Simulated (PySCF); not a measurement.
# From PBE to CCSD(T): MCs along the halogens

PBE and CCSD(T) in PySCF with def2-SVP on every atom (core potentials on I, Cs, At), for the lowest determinant that a PBE0 search found; no spin–orbit coupling.

| molecule | state (unpaired electrons) | PBE Re (Å) | PBE ωe (cm⁻¹) | PBE De (eV) | CCSD(T) Re (Å) | CCSD(T) ωe (cm⁻¹) | CCSD(T) De (eV) |
| --- | --- | --- | --- | --- | --- | --- | --- |
| CsF | singlet (closed shell) | 2.406 | 366 | 4.98 | ? | ? | ? |
| CsBr | singlet (closed shell) | 3.131 | 152 | 3.94 | 3.172 | 153 | 3.59 |
| CsI | singlet (closed shell) | 3.386 | 117 | 3.46 | 3.433 | 117 | 3.16 |
| CsAt | singlet (closed shell) | 3.477 | 99.6 | 3.22 | 3.527 | 100 | 2.99 |

(1) Estimate the CCSD(T) values of CsF by adding the mean shift from PBE to CCSD(T) of the other rows, and compare with the calculation.

(2) What are the mean differences of PBE from CCSD(T) over the whole series?

In a basis of this size CCSD(T) is itself not converged; it tends to give bonds that are too long and too weak.

Correlated steps freeze the inner cores (1 to 9 orbitals); shallow outer-core shells are correlated. Correlated levels converge slowly with the basis: in double zeta they bind strong bonds too weakly, by up to about 1 eV, and carry superposition errors of some tenths. Spin–orbit coupling is left out, which matters for elements this heavy, above all for dissociation energies. Where the molecule has an RHF reference, its open-shell atoms are computed with UHF.

Answers

(1) The mean shifts are +4.6 pm, +0 cm⁻¹ and -0.29 eV, which give 2.452 Å, 366 cm⁻¹ and 4.69 eV. CCSD(T)/def2-SVP gives Re = 2.425 Å, ωe = 367 cm⁻¹, De = 4.18 eV.

(2) Re -3.9 pm, ωe -1 cm⁻¹, De +0.42 eV.
